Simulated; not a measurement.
The gradient vanishes at this geometry of Cl4Ga2H2, reached from a start meant as Ga2(mu-H)2Cl4, here in two pieces: dichlorogallane, Cl2GaH, and an isomer of it in which a Cl–H–Cl unit binds Ga through both Cl atoms, with no Ga–H bond (overall point group C2v).

```xyz
8

Ga     3.3514     0.0000     0.0000
Ga    -1.5322     0.0000     0.0000
H     -3.9099     0.0000     0.0000
Cl     2.1910     1.8077     0.0000
Cl     2.1910    -1.8077     0.0000
H      4.9047     0.0000     0.0000
Cl    -3.5980     1.5353     0.0000
Cl    -3.5980    -1.5353     0.0000
```
Charge 0, spin multiplicity 1.

**Question.** Is this stationary point a minimum or a saddle point for PBE/def2-TZVP, restricted as run? Give the evidence from the Hessian.

**Answer.** First-order saddle, 152i cm⁻¹ (smaller imaginary values count as noise). Modes (cm⁻¹): 152i, 12i, 7i, 6i, 9, 19, 24, 130, 200, 331, 395, 422, 422, 572, 710, 813, 1039, 1998. The lowest imaginary mode moves mainly H3. Stepping along it and relaxing lowers the energy by 9.40 kJ/mol: it ends as a complex of Cl2GaH + ClGa + ClH (closest contact H3···Cl7 2.1 Å), SMILES Cl.[Cl][GaH][Cl].[Cl][Ga], and the point group is then Cs (very flat minimum (lowest mode 3i cm⁻¹; its symmetry is not resolved)). Another start of this set ends 156.1 kJ/mol lower than the final point (bonds 6 Cl–Ga, 2 Ga–H; C2v). At the end point: Distances between the pieces and their soft modes are only loosely converged.
